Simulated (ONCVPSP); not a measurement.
# Plane-wave convergence, ONCV potential for molybdenum (Mo)

Mo (Z = 42), optimised norm-conserving Vanderbilt (ONCV), made with ONCVPSP 4.0.1 (PBE, scalar-relativistic). Core [Ar] 3d10, reference 4s2 4p6 4d3 (charge +3). Waves: 4s: rc 1.40 bohr, ncon 3, nbas 8, qcut 8.2 1/bohr, 2 projectors, debl 1.3 Ha; 4p: rc 1.95 bohr, ncon 4, nbas 9, qcut 7.8 1/bohr, 1 projector; 4d: rc 2.55 bohr, ncon 4, nbas 9, qcut 5.8 1/bohr, 2 projectors, debl 2.7 Ha. Local part: polynomial inside 0.90 bohr (lpopt 5, dvloc0 -1 Ha). Core correction: none.

In the s channel the program set the typed energies aside and used -3.539, 0.250 Ha.

Task: For each optimised wave give the share of its norm inside rc, the residual kinetic energy above qcut (Ha) and the cutoffs (Ha) for errors of 10, 1, 0.1 and 0.01 mHa per electron.

Result:

| wave | norm inside rc | residual KE | 10 mHa | 1 mHa | 0.1 mHa | 0.01 mHa |
| --- | --- | --- | --- | --- | --- | --- |
| 4s | 0.808 | 5.1e-06 | 19.7 | 25.0 | 29.0 | 32.8 |
| s projector 2 | 0.021 | 2.1e-06 | 14.9 | 21.8 | 27.1 | 31.1 |
| 4p | 0.942 | 1.1e-08 | 9.7 | 12.4 | 14.5 | 17.7 |
| 4d | 0.912 | 4.7e-06 | 10.5 | 12.8 | 14.6 | 16.8 |
| d projector 2 | 0.127 | 7.2e-05 | 11.6 | 14.2 | 16.9 | 43.3 |

The occupied waves need 25 Ha and 29 Ha for 1 and 0.1 mHa. Note: no bound ghost flagged; GHOST(+) flagged for s at 46.6 eV. 1 of 4 tests not solved or not reliable.

The ONCVPSP run behind this took 3.5 s of wall time on one thread (processor not recorded).
